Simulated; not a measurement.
Excited configurations of the hassium ion Hs2+: one electron is placed in a higher orbital outside [Rn] 5f14 6d4 7s1. The ground configuration is [Rn] 5f14 6d5 7s1. All-electron calculation, Dirac Kohn-Sham, PBE, spin-unpolarised, spherical densities, finite nucleus; open shells fill j = l - 1/2 first; Fermi nuclear charge, rms radius 5.97 fm (estimated from 0.836 A^(1/3) + 0.57 fm). Program: a radial shooting solver on a logarithmic mesh with Libxc functionals. Excitation = E - E(ground); binding = E(ion) - E, where the ion is the core of charge +3; n* = 3/sqrt(2 binding) in atomic units, and the quantum defect is n - n*.

outer orbital  excitation (eV)  binding (eV)     n*  eigenvalue (eV)  <r> (bohr)
6f5/2                   18.386         8.588  3.776           -6.494       4.961
7p1/2                    5.428        21.545  2.384          -17.818       2.887
7d3/2                   16.125        10.848  3.360           -8.837       4.919
7f5/2                   21.251         5.722  4.626           -4.708       8.966

The Delta-SCF ionisation energy is 26.973 eV (NIST Atomic Spectra Database: 29.3 eV, semi-empirical). Self-interaction in the functional shifts the binding energies and quantum defects, so they are the method's values and not measured ones. Spin polarisation and multiplet splitting are left out, so open shells lie too high by an amount that depends on their filling.

Beside tabulated values, note that spin-unpolarised runs miss the spin-polarisation part of the exchange energy of open shells.

Time and hardware: 6 timed runs behind this took 0.22 to 0.26 s of wall time each (median 0.23 s), on one thread (processor not recorded).
